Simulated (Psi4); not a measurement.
C4H6F2, singlet, geometry from GFN2-xTB.

Input for Psi4:
```
memory 2 GB

molecule mol {
0 1
C     2.106173   -0.207373   -0.268284
C     1.050307   -0.256203    0.519689
C    -0.348620    0.055072    0.064297
C    -1.217297   -1.186572   -0.080108
F    -0.936479    0.913902    0.958410
F    -0.340894    0.742000   -1.116197
H     2.023867    0.081099   -1.302896
H     3.090128   -0.448578    0.093577
H     1.111924   -0.529329    1.562756
H    -2.215402   -0.890580   -0.395002
H    -1.277020   -1.701183    0.874376
H    -0.780524   -1.844095   -0.826285
}

set {
  basis sto-3g
  reference rhf
  freeze_core true
}

energy('mp2')
print_variables()
```

### Question
What does this run give for the number of basis functions, total energy, nuclear repulsion energy, MP2 correlation energy?

### Answer

```
Quantity                          Value
-------------------------  ------------
number of basis functions            36
total energy               -349.3982 Eh
nuclear repulsion energy    249.2235 Eh
MP2 correlation energy       -0.2458 Eh
```
